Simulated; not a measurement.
Input:

Input:
```yaml
crystal:
  periodic: [false, false, false]
  atoms:
    - {symbol: N, position_ang: [0.00000000, 0.00000000, 0.00000000]}
basis:
  gaussian:
    orbitals: def2-TZVPD
hamiltonian:
  xc: {name: PBE0}
total_charge: -1
magnetization: {spin_polarized: true, initial_magnetization: 2}
scf: {lower_state_search: full}
```

Predict the final energy.

-54.51988 Eh (PBE0/def2-TZVPD). The basis has 37 functions.
